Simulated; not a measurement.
A set of 12 reactions (ligand exchange), with CCSD(T)/CBS values in kJ/mol:

| reaction | ΔE |
| --- | --- |
| `C[Se][GeH2][OH]` + `O[SiH](O)O` → `[OH][GeH2][O][SiH](O)O` + `C[SeH]` | 3.5 |
| `C=[CH][AlH][SiH2]Cl` + `NC[SiH3]` → `[SiH3]CN[SiH2]Cl` + `C=[CH][AlH2]` | -62.7 |
| `[SH][Al]([Cl])[Br]` + H–F → `[F][Al]([SH])[Br]` + HCl | -18.0 |
| `[SiH3][GaH2]` + HI → `[GaH2][I]` + SiH₄ | -129.8 |
| `N[SiH2]B(O)Cl` + `C=N` → `C=N[SiH2]N` + `OBCl` | -73.3 |
| `NCC([SiH3])S` + `NB(O)Cl` → `NB(Cl)O[SiH3]` + `NCCS` | -84.8 |
| `[CH3][Al]([AlH2])[SiH3]` + HBr → `[CH3][Al]([SiH3])[Br]` + `[AlH3]` | -172.6 |
| `C[O][Mg][CH3]` + NH₃ → `C[O][Mg][NH2]` + CH₄ | -67.3 |
| `N[BH][GeH]([OH])[F]` + `OC[SiH2]F` → `NBOC[SiH2]F` + `[OH][GeH2][F]` | -108.4 |
| `B[SiH2]COC` + `N[SiH3]` → `B[SiH2]N[SiH3]` + `COC` | -70.9 |
| `[AlH2][BH]Cl` + `BC(O)O` → `BC(O)OBCl` + `[AlH3]` | -155.0 |
| `CC(=O)OBCl` + H–F → `CC(=O)OBF` + HCl | -54.7 |

Program: an electronic-structure code. Geometries: PBE0-D4/def2-TZVP. ΔE: electronic, gas phase. CCSD(T)/CBS adds triple-zeta CCSD(T) − MP2 to the extrapolated MP2 energy (def2 sets, frozen cores). This one scheme is used for every species. Functionals use def2-TZVPP. Elements past krypton have def2 core potentials. For Br, Ga, Ge, I, Mg, Se outer-core shells are correlated without core-valence functions, which leaves a few kJ/mol of doubt a bond. Scalar relativity is left out up to krypton. One conformer a species, not always the lowest. Close contacts that the SMILES don't draw, and that count in the energies: O···B 1.66 Å in `BC(O)O`; O···B 1.70 Å in `BC(O)OBCl`.

Give the mean, mean absolute and largest difference (level minus CCSD(T)/CBS, kJ/mol) for: PBE-D4, r2SCAN-D4, PBE0-D4, ωB97X-V, ωB97M-V, PBE, r2SCAN, PBE0, MP2/def2-TZVPP, SCS-MP2/def2-TZVPP, CCSD/def2-TZVPP, SCS-MP2/def2-QZVPP, HF/CBS(def2), MP2/CBS(def2). (Best estimate.)

The program gave:
```json
{"level": "PBE-D4", "mean": "10.8", "mean absolute": "10.8", "largest": "20.6"}
{"level": "r2SCAN-D4", "mean": "-0.1", "mean absolute": "2.4", "largest": "-5.4"}
{"level": "PBE0-D4", "mean": "6.5", "mean absolute": "6.5", "largest": "12.6"}
{"level": "ωB97X-V", "mean": "-1.4", "mean absolute": "2.6", "largest": "-6.3"}
{"level": "ωB97M-V", "mean": "-2.8", "mean absolute": "3.9", "largest": "-8.8"}
{"level": "PBE", "mean": "10.3", "mean absolute": "10.8", "largest": "21.5"}
{"level": "r2SCAN", "mean": "-0.2", "mean absolute": "2.5", "largest": "-6.2"}
{"level": "PBE0", "mean": "6.0", "mean absolute": "6.3", "largest": "13.6"}
{"level": "MP2/def2-TZVPP", "mean": "-4.9", "mean absolute": "5.8", "largest": "-10.3"}
{"level": "SCS-MP2/def2-TZVPP", "mean": "-6.7", "mean absolute": "6.7", "largest": "-9.8"}
{"level": "CCSD/def2-TZVPP", "mean": "-2.9", "mean absolute": "3.9", "largest": "-7.2"}
{"level": "SCS-MP2/def2-QZVPP", "mean": "-6.7", "mean absolute": "6.7", "largest": "-10.4"}
{"level": "HF/CBS(def2)", "mean": "-18.0", "mean absolute": "18.0", "largest": "-32.6"}
{"level": "MP2/CBS(def2)", "mean": "-3.9", "mean absolute": "6.8", "largest": "-15.4"}
```

The largest T1 diagnostic in the set is 0.015, for `CC(=O)OBF` (customary mark 0.02).

CCSD(T)/CBS is a level of theory with its own doubt, and the functionals carry their triple-zeta basis error, so these figures describe this set and don't rank the functionals.

Wall times of runs on species here (2 to 14 atoms): PBE-D4/def2-TZVPP single point (45 runs), 0.2 to 9.5 s each on 2 to 4 threads, plus one NVIDIA H100 GPU for 2 of the runs; r2SCAN-D4/def2-TZVPP single point (45 runs), 0.5 to 26 s each on 2 to 4 threads, plus one NVIDIA H100 GPU for 2 of the runs; CCSD(T)/def2-QZVPP single point (13 runs), 0.75 s to 4.8 min each on 2 to 4 threads, plus one NVIDIA H100 GPU for 2 of the runs; wB97M-V/def2-TZVPP single point (45 runs), 0.55 to 44 s each on 2 to 4 threads, plus one NVIDIA H100 GPU for 2 of the runs; PBE0-D4/def2-TZVP relaxation (45 runs), 0.65 s to 6.1 min each on 2 to 4 threads, plus one NVIDIA H100 GPU for 2 of the runs; CCSD(T)/def2-TZVPP single point (45 runs), 0.25 s to 7.1 min each on 2 to 4 threads, plus one NVIDIA H100 GPU for 4 of the runs. They ran on various AMD EPYC, Arm Neoverse and Intel Xeon processors (where recorded). Some hosts and some GPUs were shared, and the program was a development build.
